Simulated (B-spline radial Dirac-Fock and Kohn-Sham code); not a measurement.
# No²⁺: non-radiative channels of the 4f7/2 vacancy

System: nobelium as No²⁺, [Rn] 5f14.

Calculated with a radial finite-basis atomic code, using a relativistic independent-particle model: LDA orbitals of the hole state, radiative multipoles to third order, Auger rates from the Coulomb interaction with a continuum orbital, Dirac-Fock energies. Kinetic energies are configuration averages from the vacuum level; the two-hole energies are estimated from single-hole states.

| transition | kinetic energy (eV) | width (meV) | share (%) |
| --- | --- | --- | --- |
| N7-O2O5 | 28.44 | 4.23 | 0.4 |
| N7-O1O6 | 87.34 | 12.8 | 1.2 |
| N7-O1O7 | 89.79 | 79.5 | 7.5 |
| N7-O3O4 | 121.6 | 65.8 | 6.2 |
| N7-O3O5 | 139.5 | 129 | 12.1 |
| N7-O2O7 | 177.8 | 69.3 | 6.5 |
| N7-O3P1 | 224.2 | 3.80 | 0.4 |
| N7-O4O5 | 267.7 | 11.2 | 1.1 |
| N7-O3O6 | 284.3 | 16.6 | 1.6 |
| N7-O5O5 | 284.4 | 6.71 | 0.6 |
| N7-O3O7 | 287.1 | 123 | 11.6 |
| N7-O4O7 | 416.6 | 107 | 10.1 |
| N7-O5O6 | 430.5 | 9.34 | 0.9 |
| N7-O5O7 | 434.0 | 140 | 13.2 |
| N7-O7P1 | 517.6 | 12.7 | 1.2 |
| N7-O7P2 | 546.7 | 10.9 | 1.0 |
| N7-O7P3 | 565.6 | 15.6 | 1.5 |
| N7-O6O7 | 578.6 | 109 | 10.2 |
| N7-O7O7 | 581.2 | 112 | 10.5 |

The listed channels hold 98 % of the non-radiative rate. Summed by principal shells, of 1.06 eV in all: NOO 94.2 %, NOP 5.8 %.
